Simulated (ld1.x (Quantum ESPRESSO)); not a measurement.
# Pseudopotential generation for As: PAW, PW91, scalar-relativistic.

ld1.x (Quantum ESPRESSO) 7.5 was run on this input:

```
&input
   title='As', zed=33., rel=1, dft='PW91', iswitch=3,
   config='[Ar] 3d10 4s2 4p1',
   nld=2, rlderiv=1.80, eminld=-4.0, emaxld=5.0, deld=0.02
 /
 &inputp
   pseudotype=3, lpaw=.true., tm=.true., lloc=-1, rcloc=1.55,
   nlcc=.true., new_core_ps=.true.,
   which_augfun='BESSEL', rmatch_augfun=0.85,
   file_pseudopw='As.UPF', file_wfcaegen='ae.wfc', file_wfcncgen='nc.wfc', file_beta='beta', file_chi='chi', file_wfcusgen='us.wfc'
 /
4
4S  1  0   2.00   0.00  1.05  1.20  0.0
4S  1  0   0.00  -0.85  1.05  1.20  0.0
4P  2  1   1.00   0.00  1.20  1.65  0.0
4P  2  1   0.00  -1.30  1.20  1.65  0.0
 &test
   configts(1)='4s2 4p1'
 /
```

Command:

```bash
ld1.x < As.in > As.out
```

The program printed (shortened: banner, matrices, multipoles, cross overlaps and the repeated all-electron block are left out):

```
[... start of the log left out ...]
     s(2S/2S) =  1.000000  <r> =   0.2028  <r2> =    0.0485  r(max) =   0.1701
     s(2P/2P) =  1.000000  <r> =   0.1772  <r2> =    0.0385  r(max) =   0.1358
     s(3S/3S) =  1.000000  <r> =   0.5982  <r2> =    0.4124  r(max) =   0.5239
     s(3P/3P) =  1.000000  <r> =   0.6169  <r2> =    0.4472  r(max) =   0.5239
     s(3D/3D) =  1.000000  <r> =   0.6752  <r2> =    0.5748  r(max) =   0.4740
     s(4S/4S) =  1.000000  <r> =   1.8052  <r2> =    3.7051  r(max) =   1.5738
     s(4P/4P) =  1.000000  <r> =   2.1444  <r2> =    5.2729  r(max) =   1.8285

     ------------------------ End of All-electron run ------------------------

     --------------------- Generating PAW atomic setup --------------------

      Generating local potential from pseudized AE potential:
      Matching radius rcloc =   1.5500

      Local pseudo, rcloc= 1.535 Estimated cut-off energy=     9.84 Ry

      Computing core charge for nlcc:

       r > 1.27 : true rho core
      Core charge pseudized with two Bessel functions
      Integrated core pseudo-charge :   9.54
      Wfc-us  4S rcutus= 1.195  Estimated cut-off energy=    82.44 Ry
      Wfc-us  4S rcutus= 1.195  Estimated cut-off energy=    28.79 Ry
      Wfc-us  4P rcutus= 1.654  Estimated cut-off energy=    26.76 Ry
      Wfc-us  4P rcutus= 1.654  Estimated cut-off energy=    27.26 Ry

     Required augmentation: BESSEL   radius:    0.850000
     Suggested rho cutoff for augmentation:  74.89 Ry

 %%%%%%%%%%%%%%%%%%%%%%%%%%%%%%%%%%%%%%%%%%%%%%%%%%%%%%%%%%%%%%%%%%%%%%%%%%%%%%
     Error in routine new_paw_hamiltonian (1):
     negative rho
 %%%%%%%%%%%%%%%%%%%%%%%%%%%%%%%%%%%%%%%%%%%%%%%%%%%%%%%%%%%%%%%%%%%%%%%%%%%%%%

     stopping ...
```

The run stopped because the spherical valence density built from the smooth waves and the augmentation charge turned negative at some radius.

The run took about 0.11 s on one core of a shared server CPU.
